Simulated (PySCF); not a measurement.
Isomers of C3H6F4Si, mass 146.017 u with the commonest isotopes. Level of theory: B3LYP/def2-SVPD in PySCF (dipole) on a GFN2-xTB geometry, gas phase. One conformer each, none proved a minimum here; rigid rotors.

Question: Order these by radius of gyration √(Σ m r²/M), largest first.
A. `[F:1][C@@H:2]([CH2:3][SiH3:4])[C:5]([F:6])([F:7])[F:8]` with F1–C2–C3–Si4 -57°
B. `[F:1][CH2:2][SiH2:3][CH2:4][C:5]([F:6])([F:7])[F:8]` with F1–C2–Si3–C4 -58°, C2–Si3–C4–C5 -179°
C. `[CH3:1][CH2:2][Si@@H:3]([F:4])[C:5]([F:6])([F:7])[F:8]` with C1–C2–Si3–F4 64°

Answer: B (2.255 Å), A (2.121 Å), C (2.046 Å).

Question: Order these by rotational constant A, largest first.
A. `[F:1][C@@H:2]([CH2:3][SiH3:4])[C:5]([F:6])([F:7])[F:8]` with F1–C2–C3–Si4 -57°
B. `[CH3:1][CH2:2][Si@@H:3]([F:4])[C:5]([F:6])([F:7])[F:8]` with C1–C2–Si3–F4 64°
C. `[F:1][CH2:2][SiH2:3][CH2:4][C:5]([F:6])([F:7])[F:8]` with F1–C2–Si3–C4 -58°, C2–Si3–C4–C5 -179°

Answer: C (3456 MHz), A (3252 MHz), B (2685 MHz).

Question: Order these by rotational constant B, largest first.
A. `[F:1][CH2:2][SiH2:3][CH2:4][C:5]([F:6])([F:7])[F:8]` with F1–C2–Si3–C4 -58°, C2–Si3–C4–C5 -179°
B. `[F:1][C@@H:2]([CH2:3][SiH3:4])[C:5]([F:6])([F:7])[F:8]` with F1–C2–C3–Si4 -57°
C. `[CH3:1][CH2:2][Si@@H:3]([F:4])[C:5]([F:6])([F:7])[F:8]` with C1–C2–Si3–F4 64°

Answer: C (1051 MHz), B (913.1 MHz), A (777.3 MHz).

```json
{"SMILES": "FC[SiH2]CC(F)(F)F", "point group": "C1", "Ia (u·Å²)": "146.22", "Ib (u·Å²)": "650.17", "Ic (u·Å²)": "688.40", "κ": "-0.97", "μa (D)": "1.99", "μb (D)": "0.88", "μc (D)": "1.23"}
{"SMILES": "F[C@@H](C[SiH3])C(F)(F)F", "point group": "C1", "Ia (u·Å²)": "155.39", "Ib (u·Å²)": "553.45", "Ic (u·Å²)": "604.82", "κ": "-0.94", "μa (D)": "1.98", "μb (D)": "1.21", "μc (D)": "0.64"}
{"SMILES": "CC[Si@@H](F)C(F)(F)F", "point group": "C1", "Ia (u·Å²)": "188.23", "Ib (u·Å²)": "480.75", "Ic (u·Å²)": "553.37", "κ": "-0.84", "μa (D)": "3.04", "μb (D)": "1.30", "μc (D)": "0.88"}
```

Time and hardware: 3 timed runs behind this (TDDFT B3LYP/def2-SVPD; inputs of 14 atoms) took 83 to 93 s of wall time each, on one thread of Arm Neoverse N1. The hosts were shared with other jobs.
